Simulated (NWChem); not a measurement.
```csv
,SMILES,formula,geometry optimised at
A,C1O[Si](Cl)(Cl)N=1,CHCl2NOSi,PBE-D3(BJ)/def2-SVP
B,F[SiH2]N[SiH2]Cl,Si2NH5ClF,PBE-D3(BJ)/def2-SVP
C,F[C@@H]1N=C[SiH2]1,C2H4FNSi,B3LYP/6-31G* (spherical d)
D,C[Si@@H](F)[SiH3],CH7FSi2,PBE0/def2-SVP
```

**Question.** Rank by vertical ionisation energy (ΔSCF), lowest first, as NWChem gives it at B3LYP/6-31G*. Flexible species stand in one conformer each, which need not be the lowest.

**Answer.** C (9.23 eV), D (10.04 eV), B (10.37 eV), A (10.73 eV)
